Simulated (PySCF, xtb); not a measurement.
Al2(mu-H)2(F)4 (Al₂F₄H₂), SMILES [F][AlH][F].[F][AlH][F] (of the two monomers; the molecule is their bridged dimer), neutral, multiplicity 1.

Harmonic wavenumbers (cm⁻¹) from GFN2-xTB run with xtb at its own minimum, in rising order: 39, 57, 60, 117, 136, 191, 208, 354, 512, 698, 718, 738, 761, 904, 926, 979, 1155, 1291.

**Question.** What does B3LYP-D3(BJ)/def2-SVP in PySCF give at its own minimum? (An estimate is asked for; the answer gives what the named calculation found.)

**Answer.** 60, 87, 156, 167, 206, 237, 239, 395, 665, 774, 821, 875, 978, 1014, 1349, 1392, 1551, 1598. Paired by order, the mean absolute difference is 151 cm⁻¹ and the zero-point energies are 14.1 and 18.0 kcal/mol.
